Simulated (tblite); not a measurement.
Species: C5H12SeSi2.
Atom-mapped SMILES: `[CH:1]#[C:2][Si@@H:3]([SeH:4])[CH2:5][C@@H:6]([CH3:7])[SiH3:8]` (hydrogens: H9 on C1; H10 on Si3; H11 on Se4; H12, H13 on C5; H14 on C6; H15, H16, H17 on C7; H18, H19, H20 on Si8)

Computed with GFN2-xTB (tblite), gas phase: L-BFGS steps from a force-field or distance-geometry start until the largest atomic force falls under 0.01 eV/Å.

Step 49: E = -636.6327 eV
```
atom  x, y, z in Å  |  force x, y, z in eV/Å
C1      2.9618   -1.9807    0.1086    0.006   0.002   0.007
C2      2.4473   -0.9059    0.2716    0.010   0.007   0.003
Si3     1.6873    0.7743    0.4401    0.003   0.001   0.020
Se4     3.1265    2.3310   -0.4948    0.003   0.010  -0.006
C5      0.0317    0.7774   -0.5017    0.014   0.017   0.007
C6     -0.9374   -0.3187   -0.0566    0.012   0.002   0.000
C7     -1.4007   -0.1007    1.3792    0.011  -0.001  -0.002
Si8    -2.4260   -0.4156   -1.2533   -0.002  -0.007  -0.005
H9      3.4127   -2.9226   -0.0207   -0.005  -0.013   0.002
H10     1.6564    1.1948    1.8405    0.002  -0.009   0.005
H11     2.9667    1.8922   -1.8488   -0.010  -0.006  -0.006
H12    -0.4473    1.7527   -0.3918   -0.017   0.008  -0.005
H13     0.2449    0.6565   -1.5679   -0.001   0.009   0.001
H14    -0.3988   -1.2723   -0.0903   -0.006  -0.021  -0.009
H15    -0.5636   -0.1379    2.0752    0.014   0.000  -0.008
H16    -2.1107   -0.8719    1.6713   -0.010   0.024   0.006
H17    -1.8854    0.8688    1.4828   -0.007  -0.018   0.002
H18    -1.9181   -0.6976   -2.5973   -0.009   0.005  -0.007
H19    -3.3249   -1.4831   -0.8158   -0.009   0.000  -0.002
H20    -3.1278    0.8699   -1.2461    0.002  -0.007  -0.001
```

Step 50: E = -636.6328 eV
```
atom  x, y, z in Å  |  force x, y, z in eV/Å
C1      2.9576   -1.9819    0.1138    0.005   0.000   0.008
C2      2.4449   -0.9060    0.2739    0.009   0.012   0.006
Si3     1.6874    0.7747    0.4398   -0.010   0.026   0.013
Se4     3.1289    2.3304   -0.4946    0.002   0.009   0.001
C5      0.0325    0.7779   -0.5038    0.012   0.013   0.008
C6     -0.9358   -0.3192   -0.0587    0.010   0.002  -0.001
C7     -1.3971   -0.1036    1.3783    0.013  -0.001  -0.005
Si8    -2.4265   -0.4145   -1.2529   -0.002  -0.007  -0.006
H9      3.4062   -2.9247   -0.0126    0.004  -0.031  -0.001
H10     1.6545    1.1984    1.8392    0.003  -0.011   0.006
H11     2.9613    1.9011   -1.8502   -0.011  -0.009  -0.012
H12    -0.4486    1.7524   -0.3952   -0.008   0.005  -0.003
H13     0.2469    0.6563   -1.5697   -0.004   0.009   0.004
H14    -0.3972   -1.2726   -0.0947   -0.005  -0.022  -0.008
H15    -0.5586   -0.1423    2.0726    0.013   0.001  -0.006
H16    -2.1067   -0.8752    1.6705   -0.009   0.024   0.004
H17    -1.8815    0.8657    1.4843   -0.005  -0.018   0.003
H18    -1.9210   -0.6968   -2.5978   -0.010   0.005  -0.006
H19    -3.3258   -1.4812   -0.8142   -0.008   0.001  -0.003
H20    -3.1266    0.8720   -1.2439    0.002  -0.008  -0.002
```

Step 51: E = -636.6330 eV
```
atom  x, y, z in Å  |  force x, y, z in eV/Å
C1      2.9523   -1.9835    0.1206    0.004  -0.002   0.009
C2      2.4418   -0.9061    0.2769    0.009   0.014   0.009
Si3     1.6874    0.7757    0.4398   -0.018   0.048   0.001
Se4     3.1316    2.3300   -0.4944    0.000   0.006   0.007
C5      0.0335    0.7787   -0.5063    0.004   0.005   0.007
C6     -0.9335   -0.3199   -0.0614    0.005   0.000  -0.004
C7     -1.3921   -0.1074    1.3770    0.013   0.000  -0.008
Si8    -2.4270   -0.4133   -1.2525    0.000  -0.005  -0.005
H9      3.3979   -2.9279   -0.0022    0.010  -0.041  -0.004
H10     1.6523    1.2025    1.8379    0.005  -0.012   0.011
H11     2.9539    1.9120   -1.8521   -0.013  -0.012  -0.014
H12    -0.4506    1.7522   -0.3997    0.004   0.001   0.002
H13     0.2495    0.6565   -1.5720   -0.006   0.008   0.008
H14    -0.3950   -1.2734   -0.1005   -0.004  -0.017  -0.007
H15    -0.5520   -0.1480    2.0690    0.010   0.002  -0.002
H16    -2.1019   -0.8788    1.6695   -0.006   0.019   0.001
H17    -1.8765    0.8615    1.4861   -0.002  -0.013   0.003
H18    -1.9250   -0.6957   -2.5987   -0.010   0.006  -0.006
H19    -3.3271   -1.4788   -0.8121   -0.007   0.003  -0.004
H20    -3.1247    0.8745   -1.2408    0.001  -0.009  -0.003
```

Step 52: E = -636.6332 eV
```
atom  x, y, z in Å  |  force x, y, z in eV/Å
C1      2.9463   -1.9854    0.1286    0.002  -0.004   0.010
C2      2.4382   -0.9061    0.2802    0.012   0.012   0.011
Si3     1.6870    0.7775    0.4400   -0.018   0.054  -0.013
Se4     3.1339    2.3298   -0.4943   -0.002   0.003   0.007
C5      0.0347    0.7800   -0.5090   -0.009  -0.006   0.004
C6     -0.9306   -0.3208   -0.0648   -0.002  -0.004  -0.007
C7     -1.3861   -0.1117    1.3752    0.010   0.000  -0.009
Si8    -2.4275   -0.4122   -1.2521    0.003  -0.003  -0.002
H9      3.3886   -2.9320    0.0100    0.010  -0.035  -0.005
H10     1.6503    1.2064    1.8371    0.005  -0.010   0.017
H11     2.9447    1.9234   -1.8542   -0.013  -0.012  -0.011
H12    -0.4533    1.7519   -0.4047    0.017  -0.002   0.008
H13     0.2526    0.6574   -1.5743   -0.006   0.007   0.010
H14    -0.3924   -1.2745   -0.1075   -0.002  -0.007  -0.005
H15    -0.5439   -0.1543    2.0646    0.006   0.002   0.002
H16    -2.0964   -0.8823    1.6684   -0.001   0.010  -0.003
H17    -1.8705    0.8567    1.4877    0.004  -0.004   0.002
H18    -1.9300   -0.6944   -2.6000   -0.010   0.005  -0.006
H19    -3.3286   -1.4761   -0.8099   -0.004   0.004  -0.004
H20    -3.1221    0.8773   -1.2370   -0.001  -0.009  -0.004
```

**Question.** Estimate the geometry and energy of step 53. (The exact step hangs on the optimiser's Hessian estimate; all steps are aligned on step 52, rigid shifts and turns removed.)

**Answer.** E = -636.6334 eV, largest force 0.043 eV/Å
```
atom  x, y, z in Å  |  force x, y, z in eV/Å
C1      2.9423   -1.9866    0.1344    0.000  -0.004   0.011
C2      2.4357   -0.9059    0.2823    0.015   0.009   0.012
Si3     1.6863    0.7796    0.4406   -0.008   0.037  -0.020
Se4     3.1343    2.3302   -0.4947   -0.002   0.002   0.004
C5      0.0355    0.7811   -0.5105   -0.017  -0.013   0.000
C6     -0.9284   -0.3216   -0.0675   -0.008  -0.009  -0.007
C7     -1.3815   -0.1146    1.3735    0.005   0.000  -0.005
Si8    -2.4277   -0.4117   -1.2521    0.004  -0.001   0.000
H9      3.3823   -2.9353    0.0189    0.002  -0.015  -0.004
H10     1.6495    1.2079    1.8377    0.005  -0.007   0.019
H11     2.9371    1.9301   -1.8556   -0.013  -0.012  -0.007
H12    -0.4557    1.7516   -0.4079    0.024  -0.001   0.014
H13     0.2553    0.6590   -1.5755   -0.007   0.003   0.007
H14    -0.3904   -1.2756   -0.1128    0.000   0.001  -0.004
H15    -0.5378   -0.1584    2.0609    0.001   0.002   0.004
H16    -2.0927   -0.8839    1.6679    0.005   0.000  -0.007
H17    -1.8659    0.8534    1.4882    0.009   0.006   0.001
H18    -1.9340   -0.6934   -2.6013   -0.009   0.005  -0.007
H19    -3.3297   -1.4743   -0.8085   -0.003   0.004  -0.004
H20    -3.1196    0.8791   -1.2338   -0.005  -0.008  -0.005
```

The energy changes by -0.0002 eV. The first-order estimate −F·Δx gives -0.0003 eV and the mean of the old and new forces, exact on a quadratic surface, -0.0002 eV. The step makes an angle of 83° with the force vector and moves no atom by more than 0.011 Å.

What follows is the cost of the whole relaxation. Time: 2.0 s of wall time. Hardware: Arm Neoverse N1, one thread, shared host.
